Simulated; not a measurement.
Sg12+, 94 electrons, occupied as [Rn] 5f8. Calculated with a radial shooting solver on a logarithmic mesh with Libxc functionals: scalar-relativistic Kohn-Sham, PBE, spin-unpolarised, spherical densities, finite nucleus; Fermi nuclear charge, rms radius 5.97 fm (estimated from 0.836 A^(1/3) + 0.57 fm).

Local quantities along the radius. ELF = 1/(1 + alpha^2) is the electron localisation function; alpha = (tau - tau_W)/tau_unif compares the Pauli kinetic energy density with that of the uniform gas. tau is taken from the large components.

```
   r/bohr * ELF (the largest magnitude, 1, reaches the edge; | marks zero)
0.0006267 |                                                      *
0.0008358 |                                                      *
 0.001106 |                                                      *
 0.001475 |                                                      *
 0.001952 |                                                      *
 0.002603 |                                                      *
 0.003444 |                                                      *
 0.004557 |                                                     *
 0.006078 |                                                   *
 0.008042 |                                             *
  0.01073 |                             *
  0.01419 |                  *
  0.01893 |                      *
  0.02504 |                                   *
  0.03314 |                                        *
   0.0442 |                                *
  0.05848 |                  *
  0.07799 |                           *
   0.1032 |                                     *
   0.1376 |                        *
   0.1821 |                    *
    0.241 |                                     *
   0.3214 |                             *
   0.4252 |                 *
   0.5672 |                                  *
   0.7504 |                          *
    1.001 |                          *
    1.324 |                                *
    1.752 |                   *
    2.337 |*
    3.092 *
```

On this mesh the ELF has minima near r = 0.016, 0.058, 0.16, 0.43, 0.87 bohr, which separate the shells, and maxima near 0.033 (0.75), 0.10 (0.70), 0.24 (0.70), 0.57 (0.63), 1.3 (0.61).

Timing: the run behind this took 0.23 s on one thread (processor not recorded).
